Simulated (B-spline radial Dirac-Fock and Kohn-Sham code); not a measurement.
## Cf 4d5/2: cross section and angular parameters

System: atomic californium, [Rn] 5f10 7s2; threshold 930.0 eV (tabulated edge). Calculated with an atomic code on a B-spline grid, using Dirac-Hartree-Slater photoionisation with a Latter tail; cross sections with all multipoles, angular parameters from the dipole term and its interference with E2.

For linearly polarised light dσ/dΩ = σ/(4π) [1 + β P₂(cos θ) + (δ + γ cos²θ) sin θ cos φ], with θ from the polarisation vector and φ the angle between the beam and the projection of the electron momentum on the plane normal to the polarisation.

| hν (eV) | σ (kb) | β | γ | δ |
| --- | --- | --- | --- | --- |
| 948 | 294 | 0.952 | -0.008 | 0.004 |
| 1253.6 | 310 | 0.274 | 0.111 | 0.180 |
| 1280 | 304 | 0.329 | 0.144 | 0.169 |
| 1680 | 225 | 0.851 | 0.210 | 0.051 |
| 2650 | ? | ? | ? | ? |
| 2984.4 | 84.1 | 1.290 | -0.067 | 0.012 |
| 3440 | 62.7 | 1.332 | -0.051 | 0.018 |
| 3800 | 50.5 | 1.352 | -0.016 | 0.024 |
| 4000 | 45.0 | 1.360 | 0.010 | 0.027 |
| 5840 | 18.0 | 1.365 | 0.328 | 0.055 |
| 6000 | 16.8 | 1.362 | 0.358 | 0.058 |
| 8047.8 | 7.68 | 1.320 | 0.731 | 0.089 |
| 8730 | 6.12 | 1.303 | 0.848 | 0.100 |
| 12200 | 2.30 | 1.214 | 1.358 | 0.153 |
| 15000 | 1.21 | 1.147 | 1.689 | 0.195 |

Task: Give the values at 2650 eV.

Result: σ = 106 kb, β = 1.240, γ = -0.049, δ = 0.009.
